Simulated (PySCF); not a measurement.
PBE0-D3(BJ)/def2-SVP geometry optimisation, IEF-PCM water with PySCF 2.14 and geomeTRIC: [Ru(NCH)6]2+, charge 2, multiplicity 1. Start (model start, shaken):

```
19

Ru    0.0000    0.0045   -0.0041
N    -0.0134   -0.0068    2.0251
C     0.0009    0.0201    3.1826
H    -0.0093    0.0073    4.2754
N     0.0016   -0.0140   -2.0404
C     0.0104   -0.0202   -3.1969
H    -0.0285   -0.0193   -4.2976
N     2.0365   -0.0190    0.0041
C     3.1923   -0.0028   -0.0377
H     4.2619   -0.0007    0.0017
N    -2.0629   -0.0072   -0.0147
C    -3.2021    0.0159   -0.0121
H    -4.2705    0.0133   -0.0088
N    -0.0017    2.0417    0.0010
C    -0.0184    3.1911    0.0204
H    -0.0232    4.2829    0.0018
N    -0.0096   -2.0100    0.0114
C    -0.0180   -3.1889    0.0086
H    -0.0028   -4.2598   -0.0010
```

```json
{"step": "0", "E − E(start) / kcal mol⁻¹": "0.00", "largest force / Eh bohr⁻¹": "0.08646"}
{"step": "1", "E − E(start) / kcal mol⁻¹": "-4.51", "largest force / Eh bohr⁻¹": "0.01027"}
{"step": "2", "E − E(start) / kcal mol⁻¹": "-4.60", "largest force / Eh bohr⁻¹": "0.00221"}
{"step": "3", "E − E(start) / kcal mol⁻¹": "-4.68", "largest force / Eh bohr⁻¹": "0.00528"}
{"step": "4", "E − E(start) / kcal mol⁻¹": "-4.70", "largest force / Eh bohr⁻¹": "0.00066"}
{"step": "5", "E − E(start) / kcal mol⁻¹": "-4.71", "largest force / Eh bohr⁻¹": "0.00069"}
{"step": "6", "E − E(start) / kcal mol⁻¹": "-4.72", "largest force / Eh bohr⁻¹": "0.00055"}
{"step": "7", "E − E(start) / kcal mol⁻¹": "-4.72", "largest force / Eh bohr⁻¹": "0.00016"}
```

The optimisation met its thresholds. End point:

```
19

Ru   -0.0085    0.0010   -0.0043
N    -0.0065    0.0043    1.9908
C    -0.0058    0.0064    3.1389
H    -0.0040    0.0098    4.2249
N    -0.0095   -0.0021   -1.9994
C    -0.0092   -0.0037   -3.1475
H    -0.0070   -0.0054   -4.2335
N     1.9863    0.0000   -0.0044
C     3.1344   -0.0003   -0.0042
H     4.2204    0.0000   -0.0070
N    -2.0039    0.0021   -0.0040
C    -3.1520    0.0032   -0.0045
H    -4.2381    0.0053   -0.0050
N    -0.0081    1.9963   -0.0074
C    -0.0077    3.1445   -0.0094
H    -0.0075    4.2305   -0.0099
N    -0.0094   -1.9938   -0.0007
C    -0.0099   -3.1419    0.0015
H    -0.0109   -4.2279    0.0039
```

Metal–donor distances, start → end: N2 2.029 → 1.995 Å, N5 2.036 → 1.995 Å, N8 2.037 → 1.995 Å, N11 2.063 → 1.995 Å, N14 2.037 → 1.995 Å, N17 2.015 → 1.995 Å.

No frequencies were computed, so the end point may be a saddle point.

The job took 8.1 min on one thread of Arm Neoverse V2 (shared host), with 229 basis functions and a peak of 1.8 GiB, launched as `OMP_NUM_THREADS=1 python lf_run.py task.json out`.
